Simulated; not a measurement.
The francium ion Fr79+, 8 electrons, occupied as [He] 2s2 2p4 (the NIST ground configuration).

Calculated with a radial shooting solver on a logarithmic mesh with Libxc functionals: Dirac Kohn-Sham, LB94 model potential, spin-unpolarised, spherical densities, finite nucleus; open shells fill j = l - 1/2 first; Fermi nuclear charge, rms radius 5.6951 fm.

Energy parts (hartree):
kinetic: 18263.0423
electron-nucleus: -33123.1979
Hartree: 703.2100
(The LB94 potential has no energy functional, so no total or exchange-correlation energy is given.)

Orbitals (lengths in bohr, moments of r in powers of bohr; <r^-3> diverges for s and p1/2; r(max) is where P^2 peaks):
\begin{tabular}{lrrrrr}
orbital & occ. & eigenvalue (hartree) & <r^2> & <r^-3> & r(max) \\ \hline
1s1/2 & 2 & -4054.716 & 0.0003039 & - & 0.008942 \\
2s1/2 & 2 & -980.6808 & 0.004337 & - & 0.05208 \\
2p1/2 & 2 & -963.4984 & 0.002987 & - & 0.03743 \\
2p3/2 & 2 & -849.8934 & 0.004057 & 30760 & 0.04553 \\
\end{tabular}

The highest occupied level is 2p3/2 at -23127 eV. The electron density at the nucleus is 3.936e+06 e/bohr^3. The density falls to 0.001 e/bohr^3 at r = 0.26 bohr.

Run time: the calculation behind this took 0.07 s on one thread (processor not recorded).
